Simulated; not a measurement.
Results of a calculation; reference values are marked as such.
All-electron atom: Bk4+ in [Rn] 5f7. Level of theory: scalar-relativistic Kohn-Sham, PBE, spin-polarised, spherical densities, point nucleus; open shells are filled with parallel spins first (spin-orbit coupling, left out, can overturn this in heavy ions) (a radial shooting solver on a logarithmic mesh with Libxc functionals).

Local quantities along the radius. ELF = 1/(1 + alpha^2) is the electron localisation function; alpha = (tau - tau_W)/tau_unif compares the Pauli kinetic energy density with that of the uniform gas (summed over spins); s = |grad rho|/(2 (3 pi^2)^(1/3) rho^(4/3)) is the reduced gradient; r v_xc is r times the local exchange-correlation potential of spin up (hartree bohr). tau is taken from the large components.

r (bohr)	ELF	alpha	s	r v_xc
0.0006014	1.000	0.01563	1.260	-0.1492
0.000815	1.000	0.01784	1.062	-0.1655
0.001096	1.000	0.02086	0.9168	-0.1870
0.001485	0.999	0.02543	0.8082	-0.2163
0.002013	0.999	0.03256	0.7338	-0.2534
0.002706	0.998	0.04402	0.6900	-0.2965
0.003667	0.996	0.06507	0.6720	-0.3463
0.00497	0.989	0.1066	0.6803	-0.3982
0.006736	0.962	0.1976	0.7121	-0.4467
0.009056	0.860	0.4042	0.7508	-0.4844
0.01227	0.573	0.8637	0.7369	-0.5108
0.01663	0.343	1.383	0.5591	-0.5346
0.02236	0.423	1.168	0.3288	-0.6183
0.03031	0.676	0.6924	0.2936	-0.7710
0.04108	0.735	0.5998	0.4032	-0.8782
0.05567	0.492	1.016	0.4717	-0.8954
0.07485	0.366	1.315	0.2738	-0.9379
0.1014	0.646	0.7399	0.2288	-1.171
0.1375	0.625	0.7739	0.4162	-1.238
0.1848	0.314	1.479	0.3159	-1.156
0.2505	0.625	0.7750	0.1804	-1.441
0.3395	0.659	0.7190	0.4389	-1.482
0.4601	0.305	1.511	0.4715	-1.223
0.6186	0.586	0.8404	0.2858	-1.408
0.8383	0.561	0.8855	0.4774	-1.445
1.136	0.449	1.108	0.5099	-1.352
1.528	0.591	0.8322	0.6681	-1.254
2.07	0.473	1.056	1.339	-0.9255
2.806	0.097	3.051	3.386	-0.5998
3.803	0.002	21.33	12.13	-0.3372
5.112	0.000	412.8	65.78	-0.09131

On this mesh the ELF has minima near r = 0.017, 0.075, 0.18, 0.46, 1.1 bohr, which separate the shells, and maxima near 0.035 (0.74), 0.12 (0.70), 0.29 (0.71), 0.72 (0.64), 1.5 (0.59).

The run behind this needed 0.39 s on one thread of Arm Neoverse V2. The host was shared with other jobs.
